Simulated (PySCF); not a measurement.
Relativistic terms along the 14-electron series

Hartree-Fock calculated with PySCF 2.14 for the closed shells 1s1/2, 2s1/2, 2p1/2, 2p3/2, 3s1/2, 3p1/2, each ion in its own even-tempered s, p basis with a Gaussian nucleus. DC is four-component Dirac-Coulomb; Gaunt and Breit enter at first order (for levels, after relaxing the spinors in their mean field); X2C-1e keeps the bare 1/r₁₂; QED is absent.

Interval 2p3/2 − 2p1/2 (occupied levels) in eV:

| ion | bare X2C-1e | screened X2C-1e | DC | DC+Breit | bare/DC+Breit | screened/DC+Breit |
| --- | --- | --- | --- | --- | --- | --- |
| Nb²⁷⁺ | 111.9 | 106.6 | 106.0 | 104.3 | 1.073 | 1.022 |
| Pd³²⁺ | 181.7 | 173.9 | 173.1 | 170.5 | 1.066 | 1.020 |
| Sb³⁷⁺ | 282.2 | 271.0 | 269.9 | 266.2 | 1.060 | 1.018 |
| Ba⁴²⁺ | 422.3 | 406.7 | 405.5 | 400.2 | 1.055 | 1.016 |
| Eu⁴⁹⁺ | 706.7 | 683.0 | 681.5 | 673.2 | 1.050 | 1.014 |
| Er⁵⁴⁺ | 991.8 | 960.4 | 959.1 | 947.8 | 1.046 | 1.013 |
| Os⁶²⁺ | 1640 | 1592 | 1592 | 1574 | 1.042 | 1.012 |
| Pb⁶⁸⁺ | 2332 | 2266 | 2268 | 2243 | 1.039 | 1.010 |
| Ac⁷⁵⁺ | 3442 | 3350 | 3356 | 3320 | 1.037 | 1.009 |
| Hs⁹⁴⁺ | 9247 | 9010 | 9057 | 8960 | 1.032 | 1.006 |

The bare one-electron operator overshoots most at low Z (ratio 1.07 for Nb²⁷⁺, 1.03 for Hs⁹⁴⁺), because the two-electron spin-orbit terms, set mainly by the inner electrons, fall against the nuclear term as σ/Z; here (ratio − 1) × Z is 3.0 for the first ion and 3.5 for the last. From Z = 46 to 108 the DC+Breit interval grows as Z to the power 4.64.

Timing: 10 timed runs behind this needed 2 to 4 min of wall time each (median 2.5 min), on one thread of various AMD EPYC, Arm Neoverse and Intel Xeon processors. The hosts were shared with other jobs.
